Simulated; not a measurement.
Values are calculated unless marked as measured or tabulated.
These are the eigenvalues of the occupied orbitals of an atom or ion with whole-number occupations (eV). Code: a radial shooting solver on a logarithmic mesh with Libxc functionals. Model: Dirac Kohn-Sham, PBEsol, spin-unpolarised, spherical densities, point nucleus.

1s1/2: -224790.4
2s1/2: -47031.67
2p1/2: -45543.09
2p3/2: -30590.79
3s1/2: -12752.61
3p1/2: -12115.51
3p3/2: -8458.628
3d3/2: -7626.746
3d5/2: -7057.941
4s1/2: -3752.880
4p1/2: -3454.802
4p3/2: -2393.649
4d3/2: -1983.892
4d5/2: -1826.361
4f5/2: -1290.974
4f7/2: -1243.827
5s1/2: -1038.502
5p1/2: -905.4312
5p3/2: -589.0675
5d3/2: -411.6073
5d5/2: -369.5318
6s1/2: -222.7669
6p1/2: -171.9485
5f5/2: -156.4976
5f7/2: -146.7232
6p3/2: -96.2932
6d3/2: -38.9837
6d5/2: -32.0413
7s1/2: -27.8140
7p1/2: -14.7775
7p3/2: -5.4994

Which element is it, and in what charge state? The configuration may be excited. Open shells, if any, are shared by 2j + 1.

Answer. Z = 118, oganesson, charge 0: Og in [Rn] 5f14 6d10 7s2 7p6. The list shows which subshells hold electrons but not how many an open one holds; the 1s level, -8260.9 hartree, gives Z - s = 128.5 by -(Z - s)^2/2, which with screening and relativity narrows Z to a few neighbours, and the depths of the outer levels then fix element, charge and occupations together.

Run time: the run behind this took 0.23 s of wall time on one thread (processor not recorded).
